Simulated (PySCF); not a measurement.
Spectrum to structure. Theory: TDDFT CAM-B3LYP/def2-SVPD, vertical, gas phase, core orbitals frozen in the response (PySCF 2.14.0, density-fitted response routines). Geometries: GFN2-xTB, one conformer each.

```
state  E (eV)       f     main configurations (H = HOMO, L = LUMO)
   S1    6.64  0.0000  H-1→L+2 (22%), H-1→L+5 (19%), H-1→L+7 (11%)
   S2    6.88  0.0036                     H→L (36%), H-1→L+4 (11%)
   S3    6.94  0.0040   H-2→L+4 (17%), H-2→L+5 (12%), H-2→L+3 (9%)
   S4    6.99   0.013                                    H→L (40%)
   S5    7.66   0.209         H→L+1 (50%), H-1→L (13%), H-2→L (8%)
   S6    7.68   0.021      H-1→L (34%), H-1→L+2 (21%), H→L+1 (21%)
   S7    7.74   0.097         H→L+2 (42%), H-2→L (23%), H→L+1 (8%)
   S8    7.82   0.206       H→L+3 (33%), H→L+2 (24%), H-2→L+2 (8%)
```

Orbital energies (eV): HOMO-3 -11.52, HOMO-2 -9.50, HOMO-1 -9.36, HOMO -8.83, LUMO 1.08, LUMO+1 1.56, LUMO+2 1.65.

Question: Which structure fits? All have the formula C7H8F2.
A. `C[C@]1(F)C=CC(F)=CC1`
B. `C=CC/C=C\C(F)=C\F`
C. `C(=C(F)F)C(CC=C)=C`
D. `C#CC[C@@H](C)C=C(F)F`

Answer: D. Its S1, at 6.64 eV, is the highest among the candidates; the nearest of the others has S1 at 5.90 eV. S1 is HOMO-1→LUMO+2 (22%), HOMO-1→LUMO+5 (19%), HOMO-1→LUMO+7 (11%). Löwdin shares by element: HOMO carbon 55% or more, fluorine 18% (atoms not listed hold the other 27%); LUMO carbon 37% or more, fluorine 8% or more (atoms not listed hold the other 56%). At the same level the other candidates give, for their lowest levels:
- `C[C@]1(F)C=CC(F)=CC1`: 4.85 eV (f 0.114); 6.53 eV (f 0.002); 6.79 eV (f 0.002); 7.01 eV (f 0.006); 7.17 eV (f 0.011); T1 2.91 eV; HOMO -8.02, LUMO -0.20 eV
- `C=CC/C=C\C(F)=C\F`: 5.70 eV (f 0.771); 5.95 eV (f 0.002); 6.50 eV (f 0.049); 6.89 eV (f 0.012); 6.99 eV (f 0.040); T1 3.16 eV; HOMO -8.00, LUMO 0.06 eV
- `C=CCC(=C)C=C(F)F`: 5.90 eV (f 0.499); 6.44 eV (f 0.073); 6.47 eV (f 0.001); 6.88 eV (f 0.055); 7.18 eV (f 0.019); T1 3.33 eV; HOMO -8.10, LUMO 0.19 eV

Conformer computed: `[CH:1]#[C:2][CH2:3][C@@H:4]([CH3:5])[CH:6]=[C:7]([F:8])[F:9]`: C2–C3–C4–C5 -60°, C3–C4–C6–C7 116°.
Triplets come from the Tamm–Dancoff approximation.

Time and hardware: 4 timed runs behind this (TDDFT CAM-B3LYP/def2-SVPD; inputs of 17 atoms) needed 87 s to 2.5 min of wall time each, on one thread of Arm Neoverse N1 or Arm Neoverse V1. The hosts were shared, so the times are rough.
